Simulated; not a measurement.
Species: Rn65+. Configuration: [Ar] 3d3. All-electron calculation, scalar-relativistic Kohn-Sham, PBE, spin-unpolarised, spherical densities, point nucleus. Program: a radial shooting solver on a logarithmic mesh with Libxc functionals.

Unscreened Slater integrals over Kohn-Sham orbitals (eV). Empty in this configuration: 4s.

integral    value
F0(3d,3d)  176.79
F2(3d,3d)  91.520
F4(3d,3d)  59.241
F0(3d,3p)  164.11
F2(3d,3p)  78.681
G1(3d,3p)  83.347
G3(3d,3p)  56.032
F0(3d,3s)  164.41
G2(3d,3s)  66.686
F0(3d,2p)  223.44
F2(3d,2p)  68.140
G1(3d,2p)  64.463
G3(3d,2p)  37.130
F0(3d,4s)  102.53
G2(3d,4s)  10.103
F0(3p,3p)  156.93
F2(3p,3p)  78.224
F0(3p,3s)  156.87
G1(3p,3s)  102.12
F0(3p,2p)  208.19
F2(3p,2p)  53.321
G0(3p,2p)  21.531
G2(3p,2p)  23.768
F0(3p,4s)  100.44
G1(3p,4s)  10.687
F0(3s,3s)  157.18
F0(3s,2p)  205.41
G1(3s,2p)  21.541
F0(3s,4s)  100.46
G0(3s,4s)  8.2344
F0(2p,2p)  431.05
F2(2p,2p)  202.95
F0(2p,4s)  116.00
G1(2p,4s)  6.6088
F0(4s,4s)  82.196

Derived for the open shells (J is the average intra-shell exchange parameter used in DFT+U). 3d: Racah B = F2/49 - 5 F4/441 = 1.196 eV, C = 35 F4/441 = 4.702 eV, C/B = 3.93, F4/F2 = 0.647, J = (F2 + F4)/14 = 10.77 eV.

Time and hardware: the run behind this needed 0.11 s of wall time on one thread (processor not recorded).
